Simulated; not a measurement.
Reactions of CH4F2O2Si, SMILES `CO[Si](O)(F)F`.

Computed with an electronic-structure code on PBE0-D4/def2-TZVP structures; ΔE is electronic, products minus reactants. CBS: MP2 limit from def2 TZ/QZ plus the TZ coupled-cluster correction, frozen cores. This one scheme is used for every species. Functionals use def2-TZVPP. B3LYP here is the variant with VWN-RPA as its local correlation; programs differ in this. Open shells (•) are unrestricted, without spin–orbit coupling. def2 core potentials past Kr. For Sb outer-core shells are correlated without core-valence functions, which leaves a few kJ/mol of doubt a bond. Each species was taken in one conformer, which may not be the lowest.

```tsv
reaction	HF/CBS(def2) (kJ/mol)	B3LYP-D4 (kJ/mol)	r2SCAN-D4 (kJ/mol)	CCSD(T)/CBS(def2) (kJ/mol)
`CO[Si](O)(F)F` + H₂ → `O[SiH](F)F` + CH₃OH	91	96	101	95
`CO[Si](O)(F)F` → `C[O]`• + `O[Si](F)F`•	424	515	507	555
`CO[Si](O)(F)F` + `S[CH2][SbH2]` → `C[CH](S)[SbH2]` + `O[Si](O)(F)F`	-35	-50	-57	-61
`CO[Si](O)(F)F` → F₂ + `CO[Si]O`	1067	963	991	1000
`CO[Si](O)(F)F` + CH₄ → `CO[Si](C)(O)F` + H–F	179	151	154	148
`CO[Si](O)(F)F` + NH₃ → `N[Si](O)(F)F` + CH₃OH	49	45	44	44
`CO[Si](O)(F)F` + `N[SiH](O)F` → `O[SiH](F)N[Si](O)(F)F` + CH₃OH	46	34	34	34
`CO[Si](O)(F)F` + `BC([SiH3])[SiH2]F` → `B[Si](O)(F)OC` + `F[SiH2]C(F)[SiH3]`	354	336	354	358
`CO[Si](O)(F)F` → `OC(F)O[SiH2]F`	354	338	339	352
`CO[Si](O)(F)F` → `[CH3]`• + `[O][Si](O)(F)F`•	275	417	403	442
```

Largest T1 diagnostic: 0.019, for `C[O]`•.

Wall times of runs on species here (2 to 13 atoms): PBE0-D4/def2-TZVPP single point (24 runs), 0.05 to 7.5 s each on 2 to 4 threads, plus one NVIDIA H100 GPU for 2 of the runs; PBE0-D4/def2-TZVP vibrational analysis (18 runs), 0.15 s to 2.9 min each on 2 to 4 threads. They ran on various AMD EPYC, Arm Neoverse and Intel Xeon processors (where recorded). Some hosts and some GPUs were shared with other jobs. The program was a development build.
